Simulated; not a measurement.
Fr LXXIX, configuration [He] 2s2 2p5. Calculated with a radial shooting solver on a logarithmic mesh with Libxc functionals: scalar-relativistic Kohn-Sham, PBE, spin-unpolarised, spherical densities, point nucleus.

Normalised radial functions P(r) = r R(r), r in bohr:

```
   r/bohr * 2s, o 2p (the largest magnitude, 4.22, reaches the edge; | marks zero, & curves that meet)
0.0008425                             o     *
 0.001013                             o      *
 0.001227                             o       *
 0.001475                             o       *
 0.001773                             |o       *
 0.002148                             |o        *
 0.002582                             |o          *
 0.003129                             |o           *
 0.003761                             | o          *
 0.004521                             | o           *
 0.005477                             |  o           *
 0.006584                             |   o          *
 0.007978                             |     o       *
 0.009589                             |      o     *
  0.01153                             |        o*
  0.01397                             |      *    o
  0.01679                             | *           o
  0.02034                          *  |                o
  0.02445                   *         |                    o
  0.02939             *               |                      o
  0.03561       *                     |                        o
   0.0428    *                        |                         o
  0.05186  *                          |                         o
  0.06234   *                         |                      o
  0.07494       *                     |                  o
   0.0908             *               |             o
   0.1091                   *         |        o
   0.1322                        *    |    o
    0.159                           * | o
   0.1911                            *|o
```

2s: eigenvalue -26196 eV, 1 radial node at r = 0.0183 bohr, <r> = 0.0611 bohr, 90 % of the charge inside 0.0949 bohr. 2p: eigenvalue -23385 eV, 0 radial nodes, <r> = 0.0558 bohr, 90 % of the charge inside 0.0909 bohr.

Run time: the run behind this took 0.05 s (wall time) on one thread (processor not recorded).
